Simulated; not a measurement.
Exchange energies: the exact (Fock) value of the Kohn-Sham orbitals and density-functional approximations, in hartree. Species: Rn [Rn]; At2+ [Hg] 6p3. Calculated with a radial shooting solver on a logarithmic mesh with Libxc functionals: non-relativistic Kohn-Sham, LDA (Slater exchange, Perdew-Wang correlation), spin-polarised, spherical densities, point nucleus. Every spin shell is full or empty, so the densities are truly spherical. Functionals are evaluated on that one density, not self-consistently.

functional        Rn      At2+
exact       -387.267  -379.676
LDA          -372.89   -365.53
B88          -387.37   -379.81
revPBE       -386.12   -378.59
RPBE         -386.24   -378.71
PW86         -385.52   -378.01
OPTX         -394.76   -387.03
WC           -384.80   -377.27
G96          -388.94   -381.35
EV93         -385.03   -377.56
APBE         -388.02   -380.46
SCAN         -387.34   -379.77
Tao-Mo       -383.91   -376.42
TASK         -380.34   -372.89
MVS          -387.41   -379.86

Run times: of two timed runs behind this, the shorter needed 0.43 s of wall time and the longer 0.45 s, on one thread (processor not recorded).
